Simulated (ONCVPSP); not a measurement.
Pseudopotential generation for arsenic (As): ONCV, PBE, scalar-relativistic.

arsenic (As), optimised norm-conserving Vanderbilt (ONCV), made with ONCVPSP 4.0.1 (PBE, scalar-relativistic). Core [Ar] 3d10, reference 4s2 4p2 (charge +1). Waves: 4s: rc 1.65 bohr, ncon 4, nbas 7, qcut 3.1 1/bohr, 2 projectors, debl 4 Ha; 4p: rc 1.35 bohr, ncon 4, nbas 8, qcut 6.8 1/bohr, 2 projectors, debl 2.2 Ha; d scattering state at 0.23 Ha: rc 1.75 bohr, ncon 4, nbas 7, qcut 5.1 1/bohr, 3 projectors, debl 2.7 Ha. Local part: polynomial inside 1.10 bohr (lpopt 5, dvloc0 0 Ha). Core correction: Teter function fitted to the true core (icmod 2), fcfact 0.15.

Question: Does the generator finish with these settings?

Answer: Yes, a potential is produced and its reference levels are reproduced.

Question: Estimate the cutoffs (Ha) at which the residual kinetic energy of the hardest occupied pseudo-wave falls to 1 and 0.1 mHa per electron.

Answer: 36 Ha and 105 Ha.

Question: What does a ghost test show?

Answer: Ghosts flagged at negative energy: p at -114.3 eV, d at -20.3 eV (a further GHOST(-) flag falls on a real empty level of the atom); GHOST(+) flagged for s at 87.5 eV. A true bound ghost makes a file unfit for plane-wave use.

Question: Tests: 4s2 4p3; 4s2 4p1; 4s2 4p0; 4s0 4p5. Which has the largest error in its energy relative to the reference configuration, and how large is it?

Answer: 4s2 4p0, with -66 meV (all-electron minus pseudo) on +45.62 eV.

Run time: the ONCVPSP run behind this took 5.4 s of wall time on one thread (processor not recorded).
